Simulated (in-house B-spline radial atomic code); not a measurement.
Spin-orbit splittings of orbital energies (j = l + 1/2 less j = l - 1/2) and ratios of mean radii (lower j over upper j) along the 25-electron series, configuration [Ar] 3d7. Computed with an all-electron radial atomic-structure program (B-spline basis): Dirac-Hartree-Fock, average of the configuration, finite nuclei.

```json
{"ion": "Hf47+", "Z": "72", "splitting of 3d (eV)": "62.835", "radius ratio of 3d": "0.97859", "splitting of 3p (eV)": "283.71", "radius ratio of 3p": "0.93887", "splitting of 2p (eV)": "1204.37", "radius ratio of 2p": "0.89685"}
{"ion": "Ta48+", "Z": "73", "splitting of 3d (eV)": "67.148", "radius ratio of 3d": "0.97796", "splitting of 3p (eV)": "303.56", "radius ratio of 3p": "0.93699", "splitting of 2p (eV)": "1283.49", "radius ratio of 2p": "0.89367"}
{"ion": "W49+", "Z": "74", "splitting of 3d (eV)": "71.682", "radius ratio of 3d": "0.97731", "splitting of 3p (eV)": "324.52", "radius ratio of 3p": "0.93507", "splitting of 2p (eV)": "1366.86", "radius ratio of 2p": "0.89042"}
{"ion": "Re50+", "Z": "75", "splitting of 3d (eV)": "76.444", "radius ratio of 3d": "0.97666", "splitting of 3p (eV)": "346.67", "radius ratio of 3p": "0.93312", "splitting of 2p (eV)": "1454.68", "radius ratio of 2p": "0.88711"}
{"ion": "Os51+", "Z": "76", "splitting of 3d (eV)": "81.443", "radius ratio of 3d": "0.97599", "splitting of 3p (eV)": "370.04", "radius ratio of 3p": "0.93112", "splitting of 2p (eV)": "1547.13", "radius ratio of 2p": "0.88373"}
{"ion": "Ir52+", "Z": "77", "splitting of 3d (eV)": "86.685", "radius ratio of 3d": "0.97531", "splitting of 3p (eV)": "394.7", "radius ratio of 3p": "0.92907", "splitting of 2p (eV)": "1644.45", "radius ratio of 2p": "0.88029"}
{"ion": "Pt53+", "Z": "78", "splitting of 3d (eV)": "?", "radius ratio of 3d": "?", "splitting of 3p (eV)": "?", "radius ratio of 3p": "?", "splitting of 2p (eV)": "?", "radius ratio of 2p": "?"}
{"ion": "Au54+", "Z": "79", "splitting of 3d (eV)": "?", "radius ratio of 3d": "?", "splitting of 3p (eV)": "?", "radius ratio of 3p": "?", "splitting of 2p (eV)": "?", "radius ratio of 2p": "?"}
{"ion": "Hg55+", "Z": "80", "splitting of 3d (eV)": "103.96", "radius ratio of 3d": "0.97322", "splitting of 3p (eV)": "477.03", "radius ratio of 3p": "0.92266", "splitting of 2p (eV)": "1967.81", "radius ratio of 2p": "0.86953"}
{"ion": "Tl56+", "Z": "81", "splitting of 3d (eV)": "?", "radius ratio of 3d": "?", "splitting of 3p (eV)": "?", "radius ratio of 3p": "?", "splitting of 2p (eV)": "?", "radius ratio of 2p": "?"}
{"ion": "Pb57+", "Z": "82", "splitting of 3d (eV)": "116.86", "radius ratio of 3d": "0.97177", "splitting of 3p (eV)": "539.55", "radius ratio of 3p": "0.91816", "splitting of 2p (eV)": "2212", "radius ratio of 2p": "0.862"}
{"ion": "Bi58+", "Z": "83", "splitting of 3d (eV)": "123.74", "radius ratio of 3d": "0.97103", "splitting of 3p (eV)": "573.32", "radius ratio of 3p": "0.91583", "splitting of 2p (eV)": "2343.49", "radius ratio of 2p": "0.85812"}
{"ion": "Po59+", "Z": "84", "splitting of 3d (eV)": "130.94", "radius ratio of 3d": "0.97028", "splitting of 3p (eV)": "608.86", "radius ratio of 3p": "0.91345", "splitting of 2p (eV)": "2481.61", "radius ratio of 2p": "0.85416"}
{"ion": "At60+", "Z": "85", "splitting of 3d (eV)": "138.44", "radius ratio of 3d": "0.96952", "splitting of 3p (eV)": "646.26", "radius ratio of 3p": "0.91102", "splitting of 2p (eV)": "2626.7", "radius ratio of 2p": "0.85012"}
{"ion": "Rn61+", "Z": "86", "splitting of 3d (eV)": "146.27", "radius ratio of 3d": "0.96875", "splitting of 3p (eV)": "685.6", "radius ratio of 3p": "0.90853", "splitting of 2p (eV)": "2779.01", "radius ratio of 2p": "0.84601"}
{"ion": "Fr62+", "Z": "87", "splitting of 3d (eV)": "154.44", "radius ratio of 3d": "0.96797", "splitting of 3p (eV)": "726.99", "radius ratio of 3p": "0.90599", "splitting of 2p (eV)": "2938.97", "radius ratio of 2p": "0.8418"}
{"ion": "Ra63+", "Z": "88", "splitting of 3d (eV)": "162.95", "radius ratio of 3d": "0.96718", "splitting of 3p (eV)": "770.52", "radius ratio of 3p": "0.90339", "splitting of 2p (eV)": "3106.9", "radius ratio of 2p": "0.83752"}
{"ion": "Ac64+", "Z": "89", "splitting of 3d (eV)": "171.81", "radius ratio of 3d": "0.96637", "splitting of 3p (eV)": "816.3", "radius ratio of 3p": "0.90074", "splitting of 2p (eV)": "3283.22", "radius ratio of 2p": "0.83314"}
{"ion": "Th65+", "Z": "90", "splitting of 3d (eV)": "181.04", "radius ratio of 3d": "0.96556", "splitting of 3p (eV)": "864.4", "radius ratio of 3p": "0.89802", "splitting of 2p (eV)": "3468.18", "radius ratio of 2p": "0.82869"}
```

**Question.** Fill in the row of Pt53+.

**Answer.** splitting of 3d (eV): 92.181; radius ratio of 3d: 0.97463; splitting of 3p (eV): 420.71; radius ratio of 3p: 0.92698; splitting of 2p (eV): 1746.85; radius ratio of 2p: 0.87677.

**Question.** Fill in the row of Au54+.

**Answer.** splitting of 3d (eV): 97.937; radius ratio of 3d: 0.97393; splitting of 3p (eV): 448.13; radius ratio of 3p: 0.92485; splitting of 2p (eV): 1854.55; radius ratio of 2p: 0.87319.

**Question.** Fill in the row of Tl56+.

**Answer.** splitting of 3d (eV): 110.27; radius ratio of 3d: 0.9725; splitting of 3p (eV): 507.48; radius ratio of 3p: 0.92044; splitting of 2p (eV): 2086.87; radius ratio of 2p: 0.8658.

**Question.** With what power of Z does the column «splitting of 3d (eV)» change over this range?

**Answer.** A fit of the logarithm of its size against log Z from Z = 72 to 90 has slope 4.74. An unscreened hydrogenic electron would give 4 at low Z; screening and relativity both raise the apparent power.

Run times: 19 timed runs behind this took 0.33 to 0.92 s of wall time each (median 0.59 s), on one thread (processor not recorded).
